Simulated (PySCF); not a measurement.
Geometry:
```tsv
atom	x (Å)	y (Å)	z (Å)
Ru1	-0.001	0.001	0.004
C2	-0.038	-0.008	2.219
H3	-0.526	0.897	2.606
H4	0.980	-0.048	2.629
H5	-0.592	-0.879	2.597
C6	0.033	0.008	-2.211
H7	0.579	0.883	-2.591
H8	-0.985	0.038	-2.622
H9	0.528	-0.895	-2.597
C10	1.929	-0.016	-0.008
O11	3.068	-0.027	-0.019
C12	-1.932	0.017	-0.007
O13	-3.070	0.025	-0.020
C14	0.017	1.932	0.017
O15	0.026	3.070	0.030
C16	-0.018	-1.930	0.012
O17	-0.026	-3.068	0.022
```

All values are calculated (PySCF): PBE0-D3(BJ)/def2-SVP structure, GIAO PBE0/pcSseg-1 (def2-TZVP on Ru) shieldings. scalar relativity only through the core potential, averaged over atoms made equivalent by symmetry, fast rotation or ring inversion, no solvent model, a single conformation.

Scale: 13C, 1H vs TMS; H2O for 17O (reference shieldings calculated alike).

```
            atoms  nucleus  count  δ (ppm)
  C10/C12/C14/C16      13C      4        ?
H3/H4/H5/H7/H8/H9       1H      6    -0.27
  O11/O13/O15/O17      17O      4    427.8
            C2/C6      13C      2        ?
```

Estimate the values marked ?.

## Answers


- C10/C12/C14/C16: 223.3 ppm, carbon bonded to O, Ru
- C2/C6: -25.7 ppm, carbon bonded to Ru, 3 H

Ru is described by an effective core potential, so it has no shielding of its own here; spin–orbit effects on the atoms bonded to it, which can be large, are absent, and the values of these neighbours are rough. Shifts are as computed, not scaled to solution data. Of 1309 compounds with measured shifts, 239 miss one by over three times the rms of a fit or turn the order of signals round; such compounds aren't used in these exercises. Unscaled 17O shifts of doubly bonded oxygen tend to come out too high, by tens of ppm or more. Experimental scales use liquid or dissolved standards, which lie at an offset from isolated H2O (liquid H2O: subtract about 36 ppm).

Run time: the PBE0/pcSseg-1 Ru:def2-TZVP NMR shielding run behind this (17 atoms in its input) took 88 s on one thread of Arm Neoverse V2, with a peak memory of 1.3 GiB. The host was shared, so the time is rough.
